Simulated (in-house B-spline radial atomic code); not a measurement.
## Ionising the plutonium ion Pu³⁺ with different functionals

Computed with an all-electron radial atomic-structure program (B-spline basis): scalar-relativistic (spin-free X2C) Hamiltonian, Fermi nucleus of rms radius 5.8948 fm, spin-polarised at highest spin, spherical fractional occupations for the functionals, and exact exchange of hybrids averaged over the configuration. The ionisation energy is the difference of two self-consistent energies, [Rn] 5f5 → [Rn] 5f4, without Breit or QED terms; ε is the level of the shell that loses the electron (its least bound occupied spin orbital). There is no spin-orbit coupling in this Hamiltonian.

```
   method                    rung  ΔSCF (eV)  -ε(5f) (eV)
     PBE0           global hybrid      36.27        31.34
    B3LYP           global hybrid      36.24        30.85
    TPSSh           global hybrid      36.37        30.06
BHandHLYP           global hybrid      35.68        33.07
  r2SCAN0           global hybrid      36.30        31.39
    B97-1           global hybrid      36.24        30.93
    HSE06  range-separated hybrid          ?            ?
    wB97X  range-separated hybrid      36.06        33.76
CAM-B3LYP  range-separated hybrid          ?            ?
  LC-wPBE  range-separated hybrid      36.22        34.11
```

What does HSE06 give?

ΔSCF 36.25 eV, and -ε(5f) = 30.91 eV.

What does CAM-B3LYP give?

ΔSCF 36.10 eV, and -ε(5f) = 32.67 eV.

Among the functionals, which spreads more, the ΔSCF values or the orbital energies?

The orbital energies: ΔSCF values span about 0.69 eV and the orbital energies 4.04 eV; here energy differences depend much less on the functional than eigenvalues do.

How do they compare with the NIST value?

NIST lists 35.0 eV ± 0.4 (semi-empirical, ground level to ground level). Errors run from +0.68 to +1.37 eV; BHandHLYP is closest (+0.68 eV), though others lie within the uncertainty of it, and part of that can be cancellation, since the calculations leave out spin-orbit coupling, Breit-QED terms, multiplet and fine-structure energies.

Timing: 10 timed runs behind this needed 1.1 to 6.3 s of wall time each (median 1.4 s), on one thread (processor not recorded).
